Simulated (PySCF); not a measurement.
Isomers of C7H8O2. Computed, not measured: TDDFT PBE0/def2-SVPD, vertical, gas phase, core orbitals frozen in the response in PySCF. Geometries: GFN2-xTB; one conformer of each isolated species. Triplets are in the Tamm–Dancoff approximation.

A. `OCc1ccc(O)cc1`
B. `C=CC(=C)/C=C/C(=O)O`
C. `C#C/C=C/CCOC=O`
D. `CO[C@@H]1C[C@@H]1C#CC=O`

Lowest singlet levels (six at most, fewer where fewer were computed) with oscillator strengths:

1. 5.07 eV (f 0.030); 5.77 eV (f 0.113); 5.82 eV (f 0.002); 6.10 eV (f 0.002); 6.61 eV (f 0.023); 6.79 eV (f 0.140); T1 4.00 eV
2. 5.43 eV (f 0.000); 5.58 eV (f 0.436); 5.93 eV (f 0.003); 6.18 eV (f 0.002); 6.23 eV (f 0.003); 6.85 eV (f 0.013); T1 3.41 eV
3. 3.82 eV (f 0.000); 4.65 eV (f 0.005); 4.89 eV (f 0.278); 5.95 eV (f 0.041); 6.22 eV (f 0.002); 6.57 eV (f 0.003); T1 3.22 eV
4. 4.44 eV (f 0.208); 4.55 eV (f 0.000); 5.41 eV (f 0.205); 5.56 eV (f 0.308); 6.41 eV (f 0.006); 6.49 eV (f 0.017); T1 2.72 eV

**Question.** Which spectrum belongs to which structure?

**Answer.** 1 = A, 2 = C, 3 = D, 4 = B.
- A: S1 at 5.07 eV, HOMO→LUMO (84%), HOMO-1→LUMO+1 (14%); Löwdin shares by element: HOMO carbon 45% or more, oxygen 17% or more (atoms not listed hold the other 37%); LUMO carbon 72% or more (atoms not listed hold the other 28%); HOMO -6.36 and LUMO -0.24 eV.
- B: S1 at 4.44 eV, HOMO→LUMO (84%), HOMO→LUMO+1 (10%); Löwdin shares by element: HOMO carbon 68% or more (atoms not listed hold the other 32%); LUMO carbon 64% or more (atoms not listed hold the other 36%); HOMO -7.00 and LUMO -2.02 eV.
- C: S1 at 5.43 eV, HOMO-1→LUMO (97%); Löwdin shares by element: HOMO carbon 85% or more; LUMO carbon 79% or more (atoms not listed hold the other 21%); HOMO -7.06 and LUMO -0.95 eV.
- D: S1 at 3.82 eV, HOMO-1→LUMO (98%); Löwdin shares by element: HOMO carbon 43% or more, oxygen 22% or more (atoms not listed hold the other 36%); LUMO carbon 59% or more, oxygen 26% or more; HOMO -7.45 and LUMO -1.79 eV.

Time and hardware: 4 timed runs behind this (TDDFT PBE0/def2-SVPD; inputs of 17 atoms) took 46 s to 2.6 min of wall time each, on one thread of Arm Neoverse V1 or Intel Xeon at 2.5 GHz (where recorded). Some hosts were shared, so the times are rough.
